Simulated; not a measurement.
Program: an electronic-structure code. Geometries: PBE0-D4/def2-TZVP. ΔE: electronic, gas phase. CBS: MP2 limit from def2 TZ/QZ plus the TZ coupled-cluster correction, frozen cores. This one scheme is used for every species. Functionals use def2-TZVPP. Triplets are unrestricted, without spin–orbit coupling. Scalar relativity is left out up to krypton. Each species was taken in one conformer, which may not be the lowest.

Reaction (formal loss of a carbene): `[CH3][Zn][CH2]C=O` → `[CH2]` (triplet) + `O=C[CH2][ZnH]`

CCSD(T)/CBS gives +4.87 eV.

Problem. Another level gave +4.79 eV. Which?
A. CCSD/def2-TZVPP
B. HF/def2-TZVPP
C. PBE0-D4/def2-TZVPP
D. ωB97X-V/def2-TZVPP

Solution. C. PBE0-D4 4.79, ωB97X-V 4.91, CCSD/def2-TZVPP 4.59, HF/def2-TZVPP 3.19 eV.

Largest T1 diagnostic among the species: 0.016.

In def2-TZVPP, CCSD(T) changes the Hartree–Fock value by +1.52 eV (the triples alone add +0.13 eV) and MP2 by +1.71 eV. The D4 term adds +0.06 eV with B3LYP and +0.03 eV with PBE0; it sums over pairs of atoms, weighted by their polarisabilities, and B3LYP, whose exchange is more repulsive, gets the larger term. From PBE to PBE0 (25 % exact exchange), in def2-TZVPP and without D4, ΔE moves by −0.11 eV.

B3LYP here is the variant with VWN-RPA as its local correlation; programs differ in this.

Wall-clock times of runs on species here (3 to 11 atoms): CCSD(T)/def2-TZVPP single point, 1 s on 2 threads; PBE0-D4/def2-TZVP relaxation (3 runs), 2.4 to 15 s each on 2 to 4 threads, plus one NVIDIA H100 GPU for one of the runs. They ran on AMD EPYC 7R13 or AMD EPYC 9R45. The hosts and some GPUs were shared with other jobs. The program was a development build.
